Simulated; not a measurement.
Reactions of AlH5O2Si (`[OH][Al]([OH])[SiH3]`).

Calculated with an electronic-structure code (gas phase, PBE0-D4/def2-TZVP geometries, no zero-point term in ΔE). CCSD(T)/CBS adds triple-zeta CCSD(T) − MP2 to the extrapolated MP2 energy (def2 sets, frozen cores). This one scheme is used for every species. Functionals use def2-TZVPP. Each species was taken in one conformer, which may not be the lowest.

```
                                                                                   reaction  CCSD(T)/CBS(def2) (eV)
                                       `[OH][Al]([OH])[SiH3]` + H₂ → `[OH][AlH][OH]` + SiH₄                       ?
       `[OH][Al]([OH])[SiH3]` + `C=NC(F)[SiH2]N` → `C=[N][Al]([OH])[SiH3]` + `N[SiH2]C(O)F`                    1.02
`[OH][Al]([OH])[SiH3]` + `C[O][Al]([OH])[OH]` → `C[O][Al]([OH])[O][SiH3]` + `[OH][AlH][OH]`                   -1.03
                     `[OH][Al]([OH])[SiH3]` + `C=CNC` → `C=[CH][Al]([OH])[OH]` + `CN[SiH3]`                   -0.79
     `[OH][Al]([OH])[SiH3]` + `F[SiH2]N[SiH3]` → `F[SiH2]N([SiH3])[SiH3]` + `[OH][AlH][OH]`                   -0.47
                         `[OH][Al]([OH])[SiH3]` + `N=C=O` → `O=C=N[SiH3]` + `[OH][AlH][OH]`                       ?
                               `[OH][Al]([OH])[SiH3]` + CH₃OH → `C[O][Al]([OH])[OH]` + SiH₄                       ?
                               `[OH][Al]([OH])[SiH3]` + NH₃ → `[NH2][Al]([OH])[SiH3]` + H₂O                    0.47
                                 `[OH][Al]([OH])[SiH3]` + H₂S → `[OH][Al]([OH])[SH]` + SiH₄                   -1.05
                                 `[OH][Al]([OH])[SiH3]` + HCl → `[OH][Al]([OH])[Cl]` + SiH₄                   -1.59
```

Question: Fill in the missing values. (Estimate.)

Answer: The calculation gave: `[OH][Al]([OH])[SiH3]` + H₂ → `[OH][AlH][OH]` + SiH₄: -0.12 eV; `[OH][Al]([OH])[SiH3]` + `N=C=O` → `O=C=N[SiH3]` + `[OH][AlH][OH]`: -0.80 eV; `[OH][Al]([OH])[SiH3]` + CH₃OH → `C[O][Al]([OH])[OH]` + SiH₄: -1.27 eV.

Largest T1 diagnostic: 0.018, for `N=C=O`.

Wall-clock times of runs on species here (2 to 13 atoms): PBE0-D4/def2-TZVPP single point (24 runs), 0.05 to 6.5 s each on 2 to 4 threads, plus one NVIDIA H100 GPU for 2 of the runs; PBE0-D4/def2-TZVP vibrational analysis (19 runs), 0.15 s to 3.6 min each on 2 to 4 threads, plus one NVIDIA H100 GPU for 2 of the runs. They ran on various AMD EPYC, Arm Neoverse and Intel Xeon processors (where recorded). Some hosts and some GPUs were shared, and the program was a development build.
